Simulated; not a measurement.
A geometry optimisation was started from the structure below. Hexafluorodisilane (intended: SMILES F[Si](F)(F)[Si](F)(F)F), flat 2D drawing taken as the geometry.

```xyz
8

F     -0.8385     1.6770     0.0000
Si    -0.8385     0.0000     0.0000
F     -0.8385    -1.6770     0.0000
F     -2.5155     0.0000     0.0000
Si     0.8385     0.0000     0.0000
F      0.8385    -1.6770     0.0000
F      0.8385     1.6770     0.0000
F      2.5155     0.0000     0.0000
```
Charge 0, spin multiplicity 1.

The numbers are results of PBE0/def2-TZVP, restricted as run, not measurements.

After 7 energy evaluations the energy has fallen by 298.5 kcal/mol and the intended bonds are there. The end point (D2h): saddle of order 3, 219i, 186i, 66i cm⁻¹. The lowest imaginary mode moves mainly F4, F8, F3, F1, F7. The symmetry of the start probably held the run here.
Displaced along the imaginary mode, the structure relaxes by a further 108.9 kcal/mol and now the bonds are those of the previous point (now against before: Si–Si 2.34 against 2.53 Å; sorted bond angles differing by up to 71°). The end point (D3h): probably a shallow saddle point (22i cm⁻¹; another run reaches a lower structure with the same bonds).

Final geometry:
```xyz
8

F     -1.7252     1.2758    -0.7461
Si    -1.1694     0.0001    -0.0106
F     -1.7253    -1.2745    -0.7480
F     -1.7262    -0.0010     1.4616
Si     1.1694    -0.0001    -0.0106
F      1.7252    -1.2758    -0.7461
F      1.7253     1.2745    -0.7480
F      1.7262     0.0010     1.4616
```

Another start of this set ends 0.59 kcal/mol lower at this level (same bonds; that end against this one: another conformation, F–Si–Si–F torsions 60° against 0/120°; D3d). Bonds are judged by distance (1.2 times the sum of covalent radii, 1.32 for bridging hydrogen, 1.5 where pieces are held stiffly; atoms across a flat four-ring of two O, N, S or halogen bridges, and doubly bridged s-block atoms, are not joined).
